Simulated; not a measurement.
Question: Calculated with a radial shooting solver on a logarithmic mesh with Libxc functionals: non-relativistic Kohn-Sham, LB94 model potential, spin-polarised, spherical densities, point nucleus; open shells are filled with parallel spins first (spin-orbit coupling, left out, can overturn this in heavy ions). Response by self-consistent Sternheimer equations with the Hartree and adiabatic LDA kernel. For heavy and open-shell atoms this level of theory can miss by tens of per cent. Estimate the static dipole polarisabilities of N ([He] 2s2 2p3) and Ti ([Ar] 3d2 4s2) and the C6 coefficients of the three pairs.

Answer: alpha = 7.373 and 82.87 bohr^3; C6 = 24.35 (N-N), 123.0 (N-Ti), 856.6 (Ti-Ti) hartree bohr^6.

Run times: of two timed runs behind this, the shorter needed 0.44 s of wall time and the longer 1.3 s, on one thread (processor not recorded).
